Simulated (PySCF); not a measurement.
Ionisation energy of Cm⁵⁷⁺ by level of theory

Cm⁵⁷⁺ [Kr] 4d3 (4F) → Cm⁵⁸⁺ [Kr] 4d2 (3F), as a difference of total energies. Calculation: PySCF 2.14, in an uncontracted even-tempered set (18 s from 8.3 bohr⁻², ratio 2.5; 14 p from 11 bohr⁻², ratio 2.5; 8 d from 11 bohr⁻², ratio 2.5; 4 f from 46 bohr⁻², ratio 2.7; 3 g from 69 bohr⁻², ratio 2.7); scalar relativity by spin-free X2C-1e. The calculations carry no spin-orbit coupling.

| method | ionisation energy (eV) |
| --- | --- |
| UHF | 3558.3 |
| revPBE | 3559.9 |
| MN15 | 3561.3 |

Spin-orbit coupling is strong in these open shells (close to jj coupling). The scalar numbers leave it out and a first-order estimate fails, so it can dominate the gap to the real levels.

Breit and QED terms and the two-electron picture change are absent.

For comparison: 3593 ± 6 eV (theoretical estimate listed by NIST; NIST Atomic Spectra Database, ionization energies).
